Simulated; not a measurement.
Problem. Method: scalar-relativistic Kohn-Sham, LDA (Slater exchange, Perdew-Wang correlation), spin-polarised, spherical densities, finite nucleus; open shells are filled with parallel spins first (spin-orbit coupling, left out, can overturn this in heavy ions); Fermi nuclear charge, rms radius of each element as measured or else 0.836 A^(1/3) + 0.57 fm; computed with a radial shooting solver on a logarithmic mesh with Libxc functionals. Response by self-consistent Sternheimer equations with the Hartree and adiabatic LDA kernel, the relativistic mass of each level held fixed and spin-orbit coupling left out. For heavy and open-shell atoms this level of theory can miss by tens of per cent. Estimate the static dipole polarisabilities of Ra5+ ([Hg] 6p3) and Ra+ ([Rn] 7s1) and the C6 coefficients of the three pairs.

Solution. alpha = 6.372 and 94.72 bohr^3; C6 = 37.68 (Ra5+-Ra5+), 150.5 (Ra5+-Ra+), 1057 (Ra+-Ra+) hartree bohr^6.

Time and hardware: of two timed runs behind this, the shorter took 1.6 s of wall time and the longer 1.9 s, on one thread (processor not recorded).
